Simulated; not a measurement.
(1) Predict a relaxed structure of [closo-1-(CN)B5H4]2- (CH4B5N²⁻), charge -2, singlet, at PBE0-D4/def2-SVPD.

Results:

(1) 
```csv
atom,x (Å),y (Å),z (Å)
B1,0.7734,0.6670,0.4722
B2,-0.3032,0.4519,-0.9849
B3,-0.7214,-0.0896,0.5462
B4,1.3519,0.1681,-1.0238
B5,0.4716,-1.0017,-0.2005
C6,-1.9277,-0.2400,1.4596
N7,-2.8606,-0.3563,2.1659
H8,1.2932,1.3959,1.3095
H9,-1.0363,0.9305,-1.8428
H10,2.3193,0.2888,-1.7558
H11,0.6398,-2.2147,-0.1455
```
Point group C3v (tolerance 0.1 Å). This is one stationary point.

A multiply charged anion in the gas phase is held together partly by the finite basis. The highest occupied level of the charge -2 singlet lies above zero (up to 3.30 eV). The electron is either unbound and held by the finite basis, or the level is raised by self-interaction error.

Timing: the PBE0-D4/def2-SVPD relaxation behind this (11 atoms in its input) needed 8.5 s on 4 threads of Arm Neoverse V2. The host was shared, and the program was a development build.
